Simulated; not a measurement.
The numbers below are computed, except where a source is named.
The plutonium ion Pu+, configuration [Xe] 4f14 5d10 5f6 6p6 7s1 6f2 (not the ground configuration). Code: a radial shooting solver on a logarithmic mesh with Libxc functionals. Model: scalar-relativistic Kohn-Sham, BP86, spin-polarised, spherical densities, finite nucleus; open shells are filled with parallel spins first (spin-orbit coupling, left out, can overturn this in heavy ions); Fermi nuclear charge, rms radius 5.8948 fm.

Radial electron density D(r) = 4 pi r^2 rho(r):

r (bohr)   D(r) (e/bohr)  spin D(r)
0.0005334          10.70   0.000328
0.0007464          16.86   0.000512
0.001036           25.81   0.000773
0.00145            38.98    0.00114
0.002029           56.94    0.00161
0.002839           79.52    0.00212
0.003941           103.8    0.00251
0.005515           125.6    0.00251
0.007717           136.4    0.00177
0.01071            132.1   0.000329
0.01499            121.0  -0.000963
0.02098            126.9  -0.000358
0.02936            161.4    0.00175
0.04075            185.9   0.000203
0.05702            162.6  -0.000582
0.0798             150.1     0.0566
0.1108             179.0      0.300
0.155              142.7      0.868
0.2169             113.1       1.39
0.3035             128.2      0.803
0.4214             70.76   -0.00324
0.5896             42.93       1.73
0.8251             33.31       5.05
1.145              16.37       5.39
1.603              8.578       2.72
2.243              3.185       1.00
3.138             0.9721      0.712
4.357             0.5337      0.525
6.097             0.3717      0.372
8.531             0.1509      0.151
11.84            0.01965     0.0196
16.57          0.0005367   0.000537

D(r) has 4 maxima, at r = 0.00823, 0.0411, 0.115, 0.282 bohr, and minima at 0.0166, 0.0725, 0.202 bohr, inside which lie 1.83, 10.82, 30.12 electrons.

The run behind this took 0.38 s of wall time on one thread (processor not recorded).
